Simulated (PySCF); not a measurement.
C₅H₆OSSe, SMILES COc1ccc([SeH])s1 (GFN2-xTB optimised geometry):

```
14

C     -2.342    -2.196     0.017
O     -0.950    -2.407     0.012
C     -0.169    -1.314     0.000
C      1.193    -1.314     0.000
C      1.742    -0.013     0.000
C      0.799     0.965     0.006
Se     1.103     2.841    -0.055
S     -0.813     0.306    -0.010
H     -2.798    -3.184     0.013
H     -2.660    -1.637    -0.870
H     -2.654    -1.648     0.912
H      1.775    -2.216     0.008
H      2.798     0.189     0.004
H     -0.228     3.184     0.398
```

Calculation: PBE/def2-TZVP (PySCF 2.14.0).

Problem. What are the frontier orbital energies and the dipole moment?

Solution. HOMO-2 -6.31 eV, HOMO-1 -6.25 eV, HOMO -4.58 eV, LUMO -1.38 eV, LUMO+1 -0.97 eV; dipole moment 1.86 D.

On the same geometry PBE0/def2-TZVP in PySCF gives HOMO-2 -7.56 eV, HOMO-1 -7.40 eV, HOMO -5.60 eV, LUMO -0.48 eV, LUMO+1 -0.13 eV; dipole moment 1.82 D.

Meta-Löwdin charges at PBE/def2-TZVP: C1 -0.15, O2 -0.28, C3 0.06, C4 -0.21, C5 -0.16, C6 -0.26, Se7 0.05, S8 0.22, H9 0.14, H10 0.12, H11 0.12, H12 0.14, H13 0.13, H14 0.07.
